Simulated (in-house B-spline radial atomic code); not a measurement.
# Ionising Mt⁴⁺ with different functionals

Computed with an all-electron radial atomic-structure program (B-spline basis): scalar-relativistic (spin-free X2C) Hamiltonian, Fermi nucleus of rms radius 6.01962 fm, spin-polarised at highest spin, spherical fractional occupations for the functionals, and exact exchange of hybrids averaged over the configuration. The ionisation energy is the difference of two self-consistent energies, [Rn] 5f14 6d5 → [Rn] 5f14 6d4, without Breit or QED terms; ε is the level of the shell that loses the electron (its least bound occupied spin orbital). There is no spin-orbit coupling in this Hamiltonian.

```json
{"method": "PBE0", "rung": "global hybrid", "ΔSCF (eV)": "?", "-ε(6d) (eV)": "?"}
{"method": "B3LYP", "rung": "global hybrid", "ΔSCF (eV)": "53.69", "-ε(6d) (eV)": "48.78"}
{"method": "TPSSh", "rung": "global hybrid", "ΔSCF (eV)": "53.79", "-ε(6d) (eV)": "48.24"}
{"method": "BHandHLYP", "rung": "global hybrid", "ΔSCF (eV)": "53.55", "-ε(6d) (eV)": "50.69"}
{"method": "r2SCAN0", "rung": "global hybrid", "ΔSCF (eV)": "54.17", "-ε(6d) (eV)": "49.66"}
{"method": "B97-1", "rung": "global hybrid", "ΔSCF (eV)": "53.61", "-ε(6d) (eV)": "48.80"}
{"method": "HSE06", "rung": "range-separated hybrid", "ΔSCF (eV)": "53.81", "-ε(6d) (eV)": "48.86"}
{"method": "wB97X", "rung": "range-separated hybrid", "ΔSCF (eV)": "53.30", "-ε(6d) (eV)": "51.42"}
{"method": "CAM-B3LYP", "rung": "range-separated hybrid", "ΔSCF (eV)": "53.60", "-ε(6d) (eV)": "50.53"}
{"method": "LC-wPBE", "rung": "range-separated hybrid", "ΔSCF (eV)": "?", "-ε(6d) (eV)": "?"}
```

Q: What does LC-wPBE give?

A: ΔSCF 53.64 eV, and -ε(6d) = 52.07 eV.

Q: What does PBE0 give?

A: ΔSCF 53.86 eV, and -ε(6d) = 49.32 eV.

Q: Among the functionals, which spreads more, the ΔSCF values or the orbital energies?

A: The orbital energies: ΔSCF values span about 0.87 eV and the orbital energies 3.83 eV; here energy differences depend much less on the functional than eigenvalues do.

Q: How do they compare with the NIST value?

A: NIST lists 50 eV ± 1.9 (tabulated theory, ground level to ground level). Errors run from +3.30 to +4.17 eV. The correlated functionals all miss on the same side by more than they spread, so the cause is common to them (spin-orbit coupling, Breit-QED terms, multiplet and fine-structure energies, or a listed next ion that isn't the cheapest removal here) and closeness doesn't rank the functionals.

Time and hardware: 10 timed runs behind this took 0.99 to 5.3 s of wall time each (median 1.4 s), on one thread (processor not recorded).
